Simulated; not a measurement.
The aim was a calculation of BCl₃, charge -1, doublet, geometry from GFN2-xTB (a state made from the parent by changing its charge; the spin is typed, not shown lowest) (a gas-phase anion, which may not be bound at this level) with PBE/STO-3G.

The input:
Input:
```yaml
crystal:
  periodic: [false, false, false]
  atoms:
    - {symbol: B, position_ang: [0.00774011, 0.02631353, 0.01645143]}
    - {symbol: Cl, position_ang: [3.31573973, -0.47006301, -0.81424453]}
    - {symbol: Cl, position_ang: [-1.28825746, -1.41650318, 2.86565783]}
    - {symbol: Cl, position_ang: [-2.02975878, 1.87882690, -2.05625195]}
basis:
  gaussian:
    orbitals: STO-3G
hamiltonian:
  xc: pbe
total_charge: -1
magnetization: {spin_polarized: true, initial_magnetization: 1}
```

What the program printed (banner, timings and long lists left out):

```
Functional definition: PBE
334 factors; integrals over basis functions are off by at most 1.2e-5 eV
mean field evaluation 1: about -37787.6315 eV, gradient 1.8e1 eV
mean field evaluation 2: about -37613.5109 eV, gradient 8.7e0 eV
mean field evaluation 4: about -37781.1654 eV, gradient 6.4e0 eV
mean field evaluation 8: about -37800.6332 eV, gradient 6.1e-1 eV
mean field evaluation 16: about -37800.7092 eV, gradient 1.5e-1 eV
mean field evaluation 32: about -37800.7879 eV, gradient 6.9e-2 eV
mean field evaluation 64: about -37800.8077 eV, gradient 5.8e-4 eV
mean field evaluation 96: about -37800.7803 eV, gradient 2.8e-2 eV
mean field evaluation 128: about -37800.8072 eV, gradient 1.8e-2 eV
mean field evaluation 160: about -37800.8077 eV, gradient 2.0e-6 eV
mean field evaluation 192: about -37800.8098 eV, gradient 1.2e-2 eV
mean field evaluation 224: about -37800.8089 eV, gradient 2.1e-2 eV
mean field evaluation 256: about -37800.8026 eV, gradient 1.0e-5 eV
mean field evaluation 288: about -37800.7775 eV, gradient 3.0e-5 eV
mean field evaluation 320: about -37800.7804 eV, gradient 5.4e-2 eV
mean field evaluation 352: about -37800.8007 eV, gradient 3.3e-1 eV
mean field evaluation 384: about -37794.4581 eV, gradient 1.7e1 eV
mean field evaluation 416: about -37800.5708 eV, gradient 2.9e0 eV
mean field evaluation 448: about -37798.7491 eV, gradient 8.8e0 eV
mean field evaluation 480: about -37800.7775 eV, gradient 3.3e-5 eV
mean field -37800.81000349 eV, -1389.1541453188 hartree, gradient 1.6e-6 eV, S^2 0.789891; 18 other end points of the search recorded, 0 dependent functions left out
reference -37800.81002736 eV, -1389.1541461961 hartree; 29, 28 occupied and 3, 4 virtual orbitals, 334 factors
Total energy: -37800.81002736 eV, -1389.1541461961 hartree
```

What went wrong, and how is it mended?

Coordinates in bohr were typed under position_ang. The run ends without an error, but with the wrong result: -1389.15415 Eh against -1389.48893 Eh for the correct input (210.1 kcal/mol). Signs: <S^2> 0.79 in place of 0.75. Mend: convert them to ångström.
Input:
```diff
   atoms:
-    - {symbol: B, position_ang: [0.00774011, 0.02631353, 0.01645143]}
-    - {symbol: Cl, position_ang: [3.31573973, -0.47006301, -0.81424453]}
-    - {symbol: Cl, position_ang: [-1.28825746, -1.41650318, 2.86565783]}
-    - {symbol: Cl, position_ang: [-2.02975878, 1.87882690, -2.05625195]}
+    - {symbol: B, position_ang: [0.00409589, 0.01392452, 0.00870572]}
+    - {symbol: Cl, position_ang: [1.75461390, -0.24874663, -0.43087965]}
+    - {symbol: Cl, position_ang: [-0.68171649, -0.74958120, 1.51644082]}
+    - {symbol: Cl, position_ang: [-1.07410209, 0.99423238, -1.08812167]}
 basis:
```
